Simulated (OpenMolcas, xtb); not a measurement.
## C2H7AlO (SMILES [CH3][Al]([CH3])[OH]): methods side by side

C2H7AlO: 11 atoms, total charge 0, spin state singlet. SMILES: `[CH3][Al]([CH3])[OH]`. Geometry: relaxed at PBE0-D4/def2-TZVP.

```xyz
11

C    -0.0159    1.5137   -1.0557
Al   -0.2294   -0.2423   -0.2466
C     0.5375   -0.7542    1.4758
O    -1.1359   -1.3699   -1.1484
H     1.0378    1.8072   -1.1050
H    -0.5230    2.2837   -0.4642
H    -0.4255    1.5482   -2.0677
H     1.5304   -1.1971    1.3372
H    -0.0688   -1.4951    2.0045
H     0.6670    0.1080    2.1362
H    -1.3086   -2.2595   -0.8455
```

Each level gives the vertical ionisation energy (to the doublet cation) (eV). The values are calculated.

| level | kind | program | value (eV) |
| --- | --- | --- | --- |
| GFN1-xTB | semi-empirical | xtb | 14.10 |
| HF/cc-pVDZ | Hartree–Fock | OpenMolcas | 9.26 |
| SVWN5/cc-pVDZ | LDA | OpenMolcas | 9.41 |
| BLYP/cc-pVDZ | GGA | OpenMolcas | 9.11 |
| r2SCAN/cc-pVDZ | meta-GGA | OpenMolcas | 9.43 |
| BHLYP/cc-pVDZ | global hybrid | OpenMolcas | 9.78 |

The values span 9.11 to 14.10 eV. The xTB values lack the empirical shift that such differences need.

Wall-clock times with 11 atoms in the input: OpenMolcas (10 runs), 8.1 to 73 s each. They ran on one thread of various AMD EPYC and Arm Neoverse processors. Each time covers all that its run computed. The hosts were shared with other jobs.
